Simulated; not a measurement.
Q: The mean radii <r> (bohr) of the occupied orbitals of an atom or ion are listed with their occupations. Calculated with a radial shooting solver on a logarithmic mesh with Libxc functionals: non-relativistic Kohn-Sham, TPSS, spin-polarised, spherical densities, point nucleus; meta-GGA in the generalised Kohn-Sham scheme.

| orbital | occ. | <r> |
|---|---|---|
| 1s | 2 | 0.01608 |
| 2s | 2 | 0.06708 |
| 2p | 6 | 0.05655 |
| 3s | 2 | 0.1630 |
| 3p | 6 | 0.1542 |
| 3d | 10 | 0.1332 |
| 4s | 2 | 0.3094 |

Name the element and its charge. Open shells, if any, are filled with parallel spins first.

A: Z = 94, plutonium, charge +64: Pu64+ in [Ar] 3d10 4s2. The 1s radius gives Z: for a bare nucleus <r> = 1.5/Z, 0.01596 bohr for Z = 94, and screening makes it slightly larger (0.01608 here). The occupations add up to 30, and the charge is Z minus that.

Cost: the calculation behind this needed 0.12 s of wall time on one thread (processor not recorded).
